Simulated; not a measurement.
Results of a calculation; reference values are marked as such.
Trend from Hf to Rn: ionisation energy by Delta-SCF between NIST ground configurations, and size. Level of theory: Dirac Kohn-Sham, PBE, spin-unpolarised, spherical densities, finite nucleus; open shells are shared between the two j in proportion to 2j + 1; Fermi nuclear charge, rms radius of each element as measured or else 0.836 A^(1/3) + 0.57 fm (a radial shooting solver on a logarithmic mesh with Libxc functionals).

species	configuration	configuration of the ion	IE (eV)	NIST (eV)	kind	-e(HOMO) (eV)	outermost	<r> outermost (bohr)
Hf	[Xe] 4f14 5d2 6s2	[Xe] 4f14 5d1 6s2	6.502	6.825	exp.	2.520 (5d5/2)	6s1/2	3.45
Ta	[Xe] 4f14 5d3 6s2	[Xe] 4f14 5d3 6s1	8.469	7.550	exp.	3.369 (5d5/2)	6s1/2	3.30
W	[Xe] 4f14 5d4 6s2	[Xe] 4f14 5d4 6s1	8.886	7.864	exp.	4.203 (5d5/2)	6s1/2	3.18
Re	[Xe] 4f14 5d5 6s2	[Xe] 4f14 5d5 6s1	9.251	7.834	exp.	5.031 (5d5/2)	6s1/2	3.07
Os	[Xe] 4f14 5d6 6s2	[Xe] 4f14 5d6 6s1	9.581	8.438	exp.	5.857 (5d5/2)	6s1/2	2.98
Ir	[Xe] 4f14 5d7 6s2	[Xe] 4f14 5d7 6s1	9.884	8.967	exp.	6.336 (6s1/2)	6s1/2	2.90
Pt	[Xe] 4f14 5d9 6s1	[Xe] 4f14 5d9	9.204	8.959	exp.	5.650 (5d5/2)	6s1/2	2.93
Au	[Xe] 4f14 5d10 6s1	[Xe] 4f14 5d10	9.420	9.226	exp.	5.775 (6s1/2)	6s1/2	2.87
Hg	[Hg]	[Xe] 4f14 5d10 6s1	10.694	10.438	exp.	6.823 (6s1/2)	6s1/2	2.70
Tl	[Hg] 6p1	[Hg]	5.275	6.108	exp.	2.112 (6p3/2)	6p3/2	4.05
Pb	[Hg] 6p2	[Hg] 6p1	6.700	7.417	exp.	3.120 (6p3/2)	6p3/2	3.54
Bi	[Hg] 6p3	[Hg] 6p2	8.062	7.286	exp.	4.069 (6p3/2)	6p3/2	3.20
Po	[Hg] 6p4	[Hg] 6p3	9.389	8.418	exp.	4.988 (6p3/2)	6p3/2	2.95
At	[Hg] 6p5	[Hg] 6p4	10.700	9.318	exp.	5.893 (6p3/2)	6p3/2	2.76
Rn	[Rn]	[Hg] 6p5	12.009	10.749	exp.	6.791 (6p3/2)	6p3/2	2.60

Reference values: NIST Atomic Spectra Database (exp. = measured, semi-emp. = semi-empirical, theory = theoretical value adopted there). Spin polarisation and multiplet splitting are left out, so open shells lie too high by an amount that depends on their filling. Sharing an open shell by 2j + 1 raises it above the true ground level by a part of the spin-orbit splitting, which enters the differences from NIST.

Beside tabulated values, note that spin-unpolarised runs miss the spin-polarisation part of the exchange energy of open shells.

Timing: 30 timed runs behind this needed 0.14 to 0.19 s of wall time each (median 0.16 s), on one thread (processor not recorded).
